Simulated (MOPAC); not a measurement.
Input file for MOPAC: PM3 on AlFH4O (SMILES O.[F][AlH2]), a point of a bond scan (R = 1.164 Å).

```
PM3 1SCF PRECISE CHARGE=0 THREADS=1
AlFH4O

Al     0.47083495 1    -0.55047241 1    -0.03927833 1
H      0.85840598 1    -1.32911555 1     1.27528377 1
H      1.49779567 1    -0.31631005 1    -1.22497302 1
F     -1.15616724 1    -0.63433077 1    -0.47516949 1
O      0.23739721 1     1.36780961 1     0.53771094 1
H     -0.89465149 1     1.60078240 1     0.40263785 1
H      0.73524817 1     2.00611335 1     0.00999525 1
```

Program output:

```
*******************************************************************************
 **                                                                           **
 **                              MOPAC v23.2.5                                **
 **                                                                           **
 *******************************************************************************
 ** MOPAC's Digital Object Identifier: https://doi.org/10.5281/zenodo.6511958 **
 **                                                                           **
 ** Please cite the open-source release paper for use of this MOPAC version:  **
 ** J. E. Moussa and J. J. P. Stewart (2026)                                  **
 ** MOPAC: An open-source semiempirical molecular orbital program             **
 ** J. Open Source Softw., 11(119), 8025, https://doi.org/10.21105/joss.08025 **
 *******************************************************************************

                              PM3 CALCULATION RESULTS

 *******************************************************************************
 *  PM3        - The PM3 Hamiltonian to be used
 *
 *
 *
 *                 CHARGE ON SYSTEM = 0
 *
 *
 *
 *  PRECISE    - TIGHTER CRITERIA TO BE USED
 *  1SCF       - DO 1 SCF AND THEN STOP
 *  THREADS=1  - MULTI-THREADING NOT USED
 *  T=         - A TIME OF 172800.0 SECONDS REQUESTED
 *  DUMP=N     - RESTART FILE WRITTEN EVERY 7200.0 SECONDS REQUESTED
 *******************************************************************************
PM3 1SCF PRECISE CHARGE=0 THREADS=1
 AlFH4O

   ATOM   CHEMICAL          X               Y               Z
  NUMBER   SYMBOL      (ANGSTROMS)     (ANGSTROMS)     (ANGSTROMS)

     1      Al          0.47083495  *  -0.55047241  *  -0.03927833  *
     2       H          0.85840598  *  -1.32911555  *   1.27528377  *
     3       H          1.49779567  *  -0.31631005  *  -1.22497302  *
     4       F         -1.15616724  *  -0.63433077  *  -0.47516949  *
     5       O          0.23739721  *   1.36780961  *   0.53771094  *
     6       H         -0.89465149  *   1.60078240  *   0.40263785  *
     7       H          0.73524817  *   2.00611335  *   0.00999525  *



          CARTESIAN COORDINATES

    NO.       ATOM           X           Y           Z

     1        Al          0.4708     -0.5505     -0.0393
     2         H          0.8584     -1.3291      1.2753
     3         H          1.4978     -0.3163     -1.2250
     4         F         -1.1562     -0.6343     -0.4752
     5         O          0.2374      1.3678      0.5377
     6         H         -0.8947      1.6008      0.4026
     7         H          0.7352      2.0061      0.0100

  H: (PM3): J. J. P. STEWART, J. COMP. CHEM. 10, 209 (1989).
  O: (PM3): J. J. P. STEWART, J. COMP. CHEM. 10, 209 (1989).
  F: (PM3): J. J. P. STEWART, J. COMP. CHEM. 10, 209 (1989).
 Al: (PM3): J. J. P. STEWART, J. COMP. CHEM. 10, 209 (1989).

           Empirical Formula: H4 O Al F  =     7 atoms



      MOLECULAR POINT GROUP   :   C1


      RHF CALCULATION, NO. OF DOUBLY OCCUPIED LEVELS = 10


 -------------------------------------------------------------------------------
 PM3 1SCF PRECISE CHARGE=0 THREADS=1
 AlFH4O



     1SCF WAS SPECIFIED, SO BFGS WAS NOT USED
     SCF FIELD WAS ACHIEVED


                              PM3 CALCULATION
                                                       MOPAC v23.2.5 Linux




          FINAL HEAT OF FORMATION =       -106.61556 KCAL/MOL =    -446.07950 KJ/MOL


          COSMO AREA              =         97.77 SQUARE ANGSTROMS
          COSMO VOLUME            =         83.41 CUBIC ANGSTROMS

          IONIZATION POTENTIAL    =         10.555340 EV
          HOMO LUMO ENERGIES (EV) =        -10.555 -0.904
          NO. OF FILLED LEVELS    =         10
          MOLECULAR WEIGHT        =         66.0109         POINT GROUP:  C1

          MOLECULAR DIMENSIONS (Angstroms)

            Atom       Atom       Distance
            H     7    H     2     3.56930
            H     6    H     3     3.21964
            F     4    H     2     2.36119


          SCF CALCULATIONS        =          1





   ATOM   CHEMICAL          X               Y               Z
  NUMBER   SYMBOL      (ANGSTROMS)     (ANGSTROMS)     (ANGSTROMS)

     1      Al          0.47083495  *  -0.55047241  *  -0.03927833  *
     2       H          0.85840598  *  -1.32911555  *   1.27528377  *
     3       H          1.49779567  *  -0.31631005  *  -1.22497302  *
     4       F         -1.15616724  *  -0.63433077  *  -0.47516949  *
     5       O          0.23739721  *   1.36780961  *   0.53771094  *
     6       H         -0.89465149  *   1.60078240  *   0.40263785  *
     7       H          0.73524817  *   2.00611335  *   0.00999525  *

                             CARTESIAN COORDINATES

   1   Al        0.470834950    -0.550472410    -0.039278330
   2    H        0.858405980    -1.329115550     1.275283770
   3    H        1.497795670    -0.316310050    -1.224973020
   4    F       -1.156167240    -0.634330770    -0.475169490
   5    O        0.237397210     1.367809610     0.537710940
   6    H       -0.894651490     1.600782400     0.402637850
   7    H        0.735248170     2.006113350     0.009995250


           Empirical Formula: H4 O Al F  =     7 atoms



      MOLECULAR POINT GROUP   :   C1


                  EIGENVALUES
 -38.33765 -20.02116 -18.63920 -17.13748 -15.82668 -15.40915 -15.17345 -14.36292
 -11.08857 -10.55534  -0.90436   0.80471   1.22017   1.45793   2.95952   3.68567


              NET ATOMIC CHARGES AND DIPOLE CONTRIBUTIONS

  ATOM NO.   TYPE          CHARGE      No. of ELECS.   s-Pop       p-Pop
    1         Al           0.508627        2.4914     0.51761     1.97377
    2          H          -0.183869        1.1839     1.18387
    3          H          -0.218105        1.2181     1.21811
    4          F          -0.335458        7.3355     1.62476     5.71070
    5          O          -0.262788        6.2628     1.73655     4.52624
    6          H           0.264508        0.7355     0.73549
    7          H           0.227085        0.7729     0.77292
 DIPOLE           X         Y         Z       TOTAL
 POINT-CHG.     0.052     3.678     0.670     3.739
 HYBRID        -0.057     0.718    -0.339     0.796
 SUM           -0.005     4.396     0.331     4.409


          ATOMIC ORBITAL ELECTRON POPULATIONS

     Atom    s        px        py        pz
    1 Al   0.51761   0.68595   0.42370   0.86412
    2  H   1.18387
    3  H   1.21811
    4  F   1.62476   1.82504   1.92401   1.96165
    5  O   1.73655   1.27608   1.50749   1.74267
    6  H   0.73549
    7  H   0.77292

 **********************
 *                    *
 * JOB ENDED NORMALLY *
 *                    *
 **********************




 == MOPAC DONE ==
```

The run finished.

Cost: around 0.020 core-seconds (rough).
